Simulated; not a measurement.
Input:

```yaml
crystal:
  periodic: [false, false, false]
  atoms:
    - { symbol: F, position_ang: [-1.948756, -0.498956, 0.674463] }
    - { symbol: C, position_ang: [-1.581239, -1.045168, -0.61422] }
    - { symbol: Si, position_ang: [0.351682, -0.682059, -0.805115] }
    - { symbol: Si, position_ang: [1.325363, -1.488607, 1.173657] }
    - { symbol: O, position_ang: [0.352788, 1.020973, -0.816295] }
    - { symbol: Si, position_ang: [0.038096, 2.560512, -0.219676] }
    - { symbol: H, position_ang: [-2.052182, -0.389312, -1.382359] }
    - { symbol: H, position_ang: [-1.789251, -2.054193, -0.830865] }
    - { symbol: H, position_ang: [0.973578, -1.31527, -2.037906] }
    - { symbol: H, position_ang: [0.389759, -2.659062, 1.474834] }
    - { symbol: H, position_ang: [1.318372, -0.634106, 2.39045] }
    - { symbol: H, position_ang: [2.752492, -1.861616, 0.895483] }
    - { symbol: H, position_ang: [0.375229, 2.814596, 1.252986] }
    - { symbol: H, position_ang: [-1.39946, 2.924268, -0.343764] }
    - { symbol: H, position_ang: [0.891826, 3.567149, -1.003585] }
basis:
  gaussian: { orbitals: "6-31G" }
hamiltonian:
  xc: pbe0
  dispersion: d4
md:
  timestep: 1.0
  n_steps: 100
  ensemble: nve
  temperature: 1000.0
  initial_velocities: maxwell_boltzmann
  seed: 509062
  masses: [{ species: H, mass: 10.0 }]
```

Command:

```bash
$ dft run input.yaml --threads 1 --pin off --max-ram 2048MiB --backend cpu --events-out ev --progress --plain --runs-dir out
```

Hardware: 1 thread of Arm Neoverse V1 (shared host).

Roughly how long does this run take, and how much memory?

12 min, with a peak of 0.21 GiB, for 101 ionic steps.
